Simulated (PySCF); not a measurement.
Species: C₉H₁₃BO₂.
Numbering: `[CH3:1][C:2]([CH3:3])([CH3:4])[C:5]#[C:6][C:7]1=[CH:8][CH:9]=[O+:10][BH2-:11][O:12]1`

Structure used (PBE0-D3(BJ)/def2-SVP), in Å, numbered top down from 1:
```xyz
25
C9H13BO2 angstrom
C     -2.7303   -2.3699   -2.7436
C     -2.6845   -1.6680   -1.3778
C     -3.6366   -0.4629   -1.3684
C     -3.0731   -2.6558   -0.2657
C     -1.3186   -1.2011   -1.1286
C     -0.1840   -0.8155   -0.9241
C      1.1363   -0.3259   -0.6869
C      1.3319    0.9516   -0.1282
C      2.5894    1.2017    0.4104
O      3.6070    0.4720    0.1999
B      3.5311   -0.5391   -0.9491
O      2.1141   -1.1116   -0.9278
H     -2.0475   -3.2316   -2.7679
H     -2.4444   -1.6816   -3.5521
H     -3.7522   -2.7295   -2.9401
H     -3.6097    0.0545   -0.3983
H     -3.3668    0.2596   -2.1525
H     -4.6679   -0.8019   -1.5513
H     -4.0985   -3.0175   -0.4387
H     -2.3968   -3.5229   -0.2521
H     -3.0381   -2.1747    0.7226
H      0.4864    1.6018    0.0851
H      2.7398    2.0375    1.1105
H      3.6646    0.0836   -1.9949
H      4.3179   -1.4355   -0.7416
```

NICS is the negative of the GIAO shielding at a point without a nucleus: at the ring centre (0) and 1 Å above and below it (1); zz is the component along the ring normal. Level: GIAO PBE0/pcSseg-1 (PySCF, non-relativistic, gas phase) on the PBE0-D3(BJ)/def2-SVP geometry, one conformer.

Ring bond lengths (Å), with Mayer bond orders in brackets: C7–C8 1.408 (1.31), C8–C9 1.391 (1.41), C9–O10 1.270 (1.40), O10–B11 1.532 (0.67), B11–O12 1.528 (0.66), O12–C7 1.277 (1.40).

Problem. What do the NICS probes read (ppm)?

Solution. 
| ring | type | NICS(0) | NICS(1), two faces | NICS(1)zz, two faces | rms pucker (Å) | centre to ring atoms, mean (Å) |
| --- | --- | --- | --- | --- | --- | --- |
| C7–C8–C9–O10–B11–O12 | 6-membered ring with B and 2 O; formal bonds 2 double, 4 single | 2.3 | -0.3 / -1.1 | 4.3 / 3.8 | 0.16 | 1.38 |

Problem. What do they say, and how far can they be read as aromaticity?

Solution. 
- C7–C8–C9–O10–B11–O12: mean NICS(1)zz 4.1 ppm, deshielded. B11 has four or more neighbours, and the NICS criterion for π rings isn't applied.

Problem. List the ring angles and the Hirshfeld charges of the ring atoms.

Solution. 
- C7–C8–C9–O10–B11–O12: C7 121.8° (+0.157 e), C8 116.3° (-0.111 e), C9 123.9° (+0.120 e), O10 117.6° (-0.110 e), B11 106.4° (+0.045 e), O12 118.8° (-0.109 e); sum 704.8° against 720° for a flat convex ring.

Problem. What are the shieldings of the ring atoms and their hydrogens in the same run (means over atoms taken as equivalent)?

Solution. 
| atoms | environment | σ isotropic (ppm) | principal values of the symmetric part, first atom (ppm) |
| --- | --- | --- | --- |
| C7 | vinylic carbon bearing oxygen | 8.6 | -86.3, -1.4, 113.5 |
| C8 | alkene CH carbon | 73.2 | -33.2, 105.6, 147.3 |
| C9 | carbon bonded to C, O and H | -0.4 | -106.6, -7.9, 113.3 |
| O10 | oxygen bonded to B and C | 54.4 | -208.4, -3.9, 375.6 |
| B11 | four-coordinate boron | 101.1 | 94.2, 103.2, 105.8 |
| O12 | boron-bound oxygen | 52.1 | -215.2, 15.2, 356.2 |
| H22 | vinylic hydrogen | 25.65 | 23.2, 24.7, 29.2 |
| H23 | hydrogen on carbon | 23.61 | 21.3, 23.7, 25.8 |
| H24 (×2) | B–H hydrogen | 27.52 | 25.2, 27.7, 30.2 |

Problem. How do the values depend on the level or the medium?

Solution. 
```
                 level  NICS(0), C7–C8–C9–O10–B11–O12  mean NICS(1)zz, C7–C8–C9–O10–B11–O12
    PBE0/pcSseg-1, gas                            2.3                                   4.1
mPW1PW91/pcSseg-1, gas                            2.3                                   4.0
```

The geometry is the same throughout.

The run took 42 s wall, 1.7 min CPU on 2 threads, AMD EPYC 7B13 (x86_64), shared host with 128 logical CPUs at a one-minute load of 33, and the process peaked at 2.1 GiB of memory. This is the whole shielding run at PBE0/pcSseg-1, SCF included.
